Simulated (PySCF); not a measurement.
Unrelated species, one level of theory. Level of theory: PySCF, TDDFT PBE0/def2-SVPD, vertical, gas phase, core orbitals frozen in the response. Geometries: GFN2-xTB; one conformer of each isolated species. Triplets are in the Tamm–Dancoff approximation.

**Question.** Rank by computed lowest triplet energy, lowest first.
A. `C[C@H](F)[SiH2]N`
B. `O=C1[C@@H](C=CO1)C=O`
C. `C(C)N[SiH2]F`
D. `CC[Si@H](N)F`
E. `CO[Si](C)(C)C`
F. `O[SiH2]/C(=C\F)CCF`
G. `C[SiH](C)[SiH2]P`
H. `O([SiH3])C(C)(C)C`

**Answer.** B (3.68 eV), F (4.15 eV), G (5.03 eV), C (5.75 eV), A (5.98 eV), D (6.27 eV), H (6.70 eV), E (6.90 eV).

| SMILES | T1 (eV) | LUMO (eV) | gap (eV) | first f ≥ 0.01 (nm) | S1 (eV) | S1 mainly |
| --- | --- | --- | --- | --- | --- | --- |
| O=C[C@@H]1C=COC1=O | 3.68 | -1.51 | 6.20 | 229 | 4.32 | H-1→L (47%) |
| O[SiH2]/C(=C\F)CCF | 4.15 | -0.62 | 7.05 | 193 | 6.41 | H→L (85%) |
| C[SiH](C)[SiH2]P | 5.03 | -0.20 | 6.83 | 212 | 5.84 | H→L (92%) |
| CCN[SiH2]F | 5.75 | 0.33 | 7.43 | 204 | 6.08 | H→L (98%) |
| C[C@H](F)[SiH2]N | 5.98 | 0.28 | 7.79 | 195 | 6.36 | H→L (98%) |
| CC[Si@H](N)F | 6.27 | 0.36 | 7.98 | 186 | 6.66 | H→L (94%) |
| CC(C)(C)O[SiH3] | 6.70 | 0.32 | 8.30 | 169 | 6.97 | H→L (92%) |
| CO[Si](C)(C)C | 6.90 | 0.49 | 8.13 | 176 | 7.03 | H→L (97%) |

H and L stand for HOMO and LUMO.

- `O=C[C@@H]1C=COC1=O`: Löwdin shares by element: HOMO carbon 46% or more, oxygen 23% or more (atoms not listed hold the other 30%); LUMO carbon 49% or more, oxygen 28% or more (atoms not listed hold the other 23%).
- `O[SiH2]/C(=C\F)CCF`: Löwdin shares by element: HOMO carbon 69% or more, fluorine 15% or more (atoms not listed hold the other 17%); LUMO carbon 51% or more, silicon 13%, fluorine 6% or more (atoms not listed hold the other 31%).
- `C[SiH](C)[SiH2]P`: Löwdin shares by element: HOMO phosphorus 51%, silicon 27%, hydrogen 5% or more (atoms not listed hold the other 16%); LUMO silicon 48%, phosphorus 17%, carbon 6% or more (atoms not listed hold the other 29%).
- `CCN[SiH2]F`: Löwdin shares by element: HOMO nitrogen 56%, carbon 17%, silicon 10% (atoms not listed hold the other 16%); LUMO silicon 37%, hydrogen 23% or more, fluorine 9% (atoms not listed hold the other 31%).
- `C[C@H](F)[SiH2]N`: Löwdin shares by element: HOMO nitrogen 59%, hydrogen 15% or more, silicon 14%; LUMO silicon 31%, hydrogen 21% or more, nitrogen 13% (atoms not listed hold the other 35%).
- `CC[Si@H](N)F`: Löwdin shares by element: HOMO nitrogen 54%, silicon 14%, hydrogen 8% or more, carbon 8% or more (atoms not listed hold the other 16%); LUMO silicon 18%, carbon 17% or more, hydrogen 11% or more, nitrogen 10% (atoms not listed hold the other 44%).
- `CC(C)(C)O[SiH3]`: Löwdin shares by element: HOMO oxygen 43%, carbon 17% or more, silicon 13% (atoms not listed hold the other 27%); LUMO silicon 26%, carbon 16% or more, hydrogen 7% or more (atoms not listed hold the other 51%).
- `CO[Si](C)(C)C`: Löwdin shares by element: HOMO oxygen 39%, carbon 26% or more, silicon 11% (atoms not listed hold the other 23%); LUMO carbon 30% or more, silicon 16% (atoms not listed hold the other 54%).

Cost: 8 timed runs behind this (TDDFT PBE0/def2-SVPD; inputs of 12 to 18 atoms) took 18 to 96 s of wall time each (median 43 s), on one thread of various AMD EPYC, Arm Neoverse and Intel Xeon processors (where recorded). Some hosts were shared with other jobs.
